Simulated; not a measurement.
Consider the ligand exchange at a Ge–C bond: `Cl[SiH2][CH2][GeH3]` + `CC#CO` → `CC#C[O][GeH3]` + `C[SiH2]Cl`.

Computed with an electronic-structure code on PBE0-D4/def2-TZVP structures; ΔE is electronic, products minus reactants. CBS: MP2 limit from def2 TZ/QZ plus the TZ coupled-cluster correction, frozen cores. Functionals use def2-TZVPP. B3LYP here is the variant with VWN-RPA as its local correlation; programs differ in this. For Ge outer-core shells are correlated without core-valence functions, which leaves a few kJ/mol of doubt a bond. Scalar relativity is left out up to krypton. One conformer a species, not always the lowest.

CCSD(T)/CBS gives -42.6 kJ/mol.

(1) Another level gave -46.8 kJ/mol. Which?
A. B3LYP/def2-TZVPP
B. CCSD/def2-TZVPP
C. PBE0-D4/def2-TZVPP
D. HF/def2-TZVPP

Largest T1 diagnostic among the species: 0.012.

Results:

(1) B. CCSD/def2-TZVPP -46.8, PBE0-D4 -41.9, B3LYP -55.6, HF/def2-TZVPP -63.8 kJ/mol.

In def2-TZVPP, CCSD(T) changes the Hartree–Fock value by +17.9 kJ/mol (the triples alone add +0.9 kJ/mol) and MP2 changes it by +16.7 kJ/mol. The D4 term adds +3.2 kJ/mol with B3LYP and +1.7 kJ/mol with PBE0; it sums over pairs of atoms, weighted by their polarisabilities, and B3LYP, whose exchange is more repulsive, gets the larger term.

CCSD(T)/CBS has its own doubt, a few kJ/mol and more with outer-core shells, so smaller differences from it don't rank the levels.

Wall-clock times of runs on species here (8 to 11 atoms): PBE0-D4/def2-TZVPP single point (4 runs), 1.5 to 3.3 s each; PBE0-D4/def2-TZVP relaxation (4 runs), 12 to 26 s each; CCSD(T)/def2-TZVPP single point (4 runs), 24 s to 4.4 min each; PBE0-D4/def2-TZVP vibrational analysis (3 runs), 55 to 94 s each. They ran on 2 to 4 threads of various Arm Neoverse and Intel Xeon processors (where recorded). Some hosts were shared, and the program was a development build.
